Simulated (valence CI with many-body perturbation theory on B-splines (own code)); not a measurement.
**Questions on Md XXI**

Method: relativistic CI+MBPT: three valence electrons over a frozen Dirac-Fock core [Xe] 4f14 5d10, a basis of 8 s, 8 p, 9 d, 9 f, 6 g, 3 h, 2 i functions for each j, with the one-electron correlation potential Σ1, the two-electron term Σ2, the three-electron term Σ3, Breit, model QED; selected CI, second order for the rest, scaled by the run's own slope (own B-spline code, finite nucleus).

No measured levels were compared; by estimate terms of the open shell hold to a few per cent of their energy, and close levels can change places; configurations with another count of f electrons can be misplaced by thousands of cm⁻¹. Core correlation moves these levels by up to 11000 cm⁻¹, and in measured spectra 5 to 20 % of such shifts remained as error; rates that hang on mixing are uncertain with them.

Levels are named by their leading jj configuration (3d3/2^4 stands for four electrons in 3d with j = 3/2), which in mixed levels can hold well under half, so a name can repeat and another be missing.

Rates and lifetimes use the calculated energies. Strong lines usually hold to 10 to 20 %, long lifetimes can be off by a factor of two.

Q: What is the ground level?

A: (5f5/2 6s^2) J=5/2, composition 99 % 5f.6s2 2F°, g = 0.855.

Q: Where does the other parity begin?

A: At (5f5/2^2 6s) J=7/2, 16.410 eV.

Q: Among levels below 47.590 eV, which E1 lines absorb most strongly from the ground level?

A: to (5f5/2 6s 6p1/2) J=7/2 at 37.85 nm, f = 0.0992; to (5f5/2 6s 6p1/2) J=5/2 at 36.79 nm, f = 0.0809; to (5f5/2 6s 6p1/2) J=3/2 at 37.02 nm, f = 0.0479.

Q: What is the ionisation energy?

A: 425.93 eV; NIST lists 438 ± 22 eV (theoretical).

Q: Name the longest-lived excited levels whose lifetime is computed, and their main decay.

A: (5f5/2 5f7/2 6s) J=11/2 at 23.529 eV lives 14.2 ms, mostly by M1 to (5f5/2 5f7/2 6s) J=9/2; (5f5/2 5f7/2 6s) J=13/2 at 22.042 eV lives 9.01 ms, mostly by M1 to (5f5/2 5f7/2 6s) J=11/2; (5f5/2 5f7/2^2) J=17/2 at 46.675 eV lives 4.50 ms, mostly by M1 to (5f5/2^2 5f7/2) J=15/2.

Q: How well does LS coupling describe the low levels?

A: Among the lowest 20 levels the leading LS term, summed over configurations, holds 69 % on average. For single configurations the figures are 68 % in LS and 90 % in jj coupling. Terms mix most in the J = 9/2 level at 20.447 eV, where the leading one holds 32 %.

Run time: the run behind this needed 3 min on one thread of Intel Xeon at 2.3 GHz. The host was shared, so the time is rough.
